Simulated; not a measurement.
Species: C2H7BO, SMILES `CBOC` (C–B–O–C torsion 180°) (charge 0, multiplicity 1), formula C2H7BO.

**Question.** How many basis functions does frozen-core CCSD(T)/cc-pVTZ // PBE0-D4/def2-TZVP use, how many core orbitals are frozen, and how many electrons are correlated?

**Answer.** 218 basis functions and 4 frozen orbitals, which leaves 24 correlated electrons. Core time is of the order of minutes.
